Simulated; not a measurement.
Computed with an electronic-structure code on PBE0-D4/def2-TZVP structures; ΔE is electronic, products minus reactants. CCSD(T)/CBS is the MP2 limit (def2-TZVPP, def2-QZVPP) plus CCSD(T) − MP2 in def2-TZVPP, frozen cores. This one scheme is used for every species. Each species was taken in one conformer, which may not be the lowest.

Consider the substitution at a C–N bond: `NC[SiH2]P` + HCl → `P[SiH2]CCl` + NH₃.

```csv
species,SCS-MP2/def2-QZVPP energy (Eh)
`NC[SiH2]P`,-727.46553
HCl,-460.33756
`P[SiH2]CCl`,-1131.33308
NH₃,-56.47914
```

(1) Work out ΔE.

Largest T1 diagnostic among the species: 0.012.

Results:

(1) ΔE = (-1131.33308) + (-56.47914) − (-727.46553) − (-460.33756) = -0.00913 Eh = -0.25 eV. CCSD(T)/CBS gives -0.24 eV.

Wall times of runs on species here: CCSD(T)/def2-TZVPP single point (4 runs), 0.25 s to 7 min each. They ran on 2 to 4 threads of various AMD EPYC and Arm Neoverse processors (where recorded). Some shared hosts; development build.
